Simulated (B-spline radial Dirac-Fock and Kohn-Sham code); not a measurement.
X-ray form factors of berkelium in several charge states

These are calculated numbers from a radial finite-basis atomic code; the model is Dirac-Fock densities.

Configurations: Bk⁶⁵⁺ [Ar] 3d10 4s2 4p2; Bk⁶⁷⁺ [Ar] 3d10 4s2; Bk⁶⁸⁺ [Ar] 3d10 4s1; Bk⁷¹⁺ [Ar] 3d8; Bk⁷²⁺ [Ar] 3d7; Bk⁷³⁺ [Ar] 3d6. The first column is f₀ of Bk⁶⁵⁺, the others are differences from it.

| s (Å⁻¹) | Bk⁶⁵⁺ | Δ Bk⁶⁷⁺ | Δ Bk⁶⁸⁺ | Δ Bk⁷¹⁺ | Δ Bk⁷²⁺ | Δ Bk⁷³⁺ |
| --- | --- | --- | --- | --- | --- | --- |
| 0 | 32.000 | -2.000 | -3.000 | -6.000 | -7.000 | -8.000 |
| 0.1 | 31.948 | -1.987 | -2.981 | -5.972 | -6.971 | -7.969 |
| 0.2 | 31.791 | -1.948 | -2.925 | -5.889 | -6.883 | -7.877 |
| 0.3 | 31.533 | -1.885 | -2.833 | -5.754 | -6.740 | -7.727 |
| 0.4 | 31.180 | -1.799 | -2.709 | -5.570 | -6.546 | -7.522 |
| 0.5 | 30.736 | -1.694 | -2.556 | -5.342 | -6.305 | -7.268 |
| 0.7 | 29.610 | -1.438 | -2.181 | -4.780 | -5.708 | -6.638 |
| 0.9 | 28.229 | -1.145 | -1.752 | -4.124 | -5.009 | -5.896 |
| 1.1 | 26.675 | -0.848 | -1.312 | -3.435 | -4.268 | -5.104 |
| 1.4 | 24.190 | -0.450 | -0.715 | -2.457 | -3.200 | -3.949 |
